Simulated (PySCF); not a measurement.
Finite-field polarisability of Po (polonium, neutral)

[Xe] 4f14 5d10 6s2 6p4, high-spin 3P determinant. All numbers are calculated (PySCF 2.14, a scalar-relativistic core potential, in aug-cc-pVQZ-PP with ECP60MDF (7s7p5d3f2g, 92 functions)). Frozen: 5s2 5p6 5d10. Energy changes in a uniform field (μhartree):

```json
{"axis": "x", "F (au)": "0.0022", "HF": "-100.386", "MP2": "-102.654", "CCSD": "-102.540", "CCSD(T)": "-103.119"}
{"axis": "x", "F (au)": "0.0044", "HF": "-401.767", "MP2": "-410.856", "CCSD": "-410.405", "CCSD(T)": "-412.724"}
{"axis": "y", "F (au)": "0.002", "HF": "-102.791", "MP2": "-105.018", "CCSD": "-104.487", "CCSD(T)": "-105.284"}
{"axis": "y", "F (au)": "0.004", "HF": "-411.578", "MP2": "-420.504", "CCSD": "-418.372", "CCSD(T)": "-421.572"}
```

By symmetry the remaining axis equals x.

(1) Derive α along x at CCSD(T) from the two fields.

(2) And the mean polarisability at each level?

Spin-orbit coupling is strong in this species (close to jj coupling), so the high-spin LS determinant is a model state, not a physical level.

Answers

(1) With ΔE = −αF²/2 − γF⁴/24, α = −(16 ΔE(F) − ΔE(2F))/(6F²) = 42.60 bohr³.

(2) The components xx, yy, zz at CCSD(T) are 42.60, 52.62, 42.60, the third axis being equal by symmetry to one of the two computed. Means: HF 44.78, MP2 45.77, CCSD 45.65, CCSD(T) 45.94 bohr³. Reference: 44 ± 4 bohr³ (recommended; Schwerdtfeger and Nagle, table of static dipole polarizabilities (2023 update)).
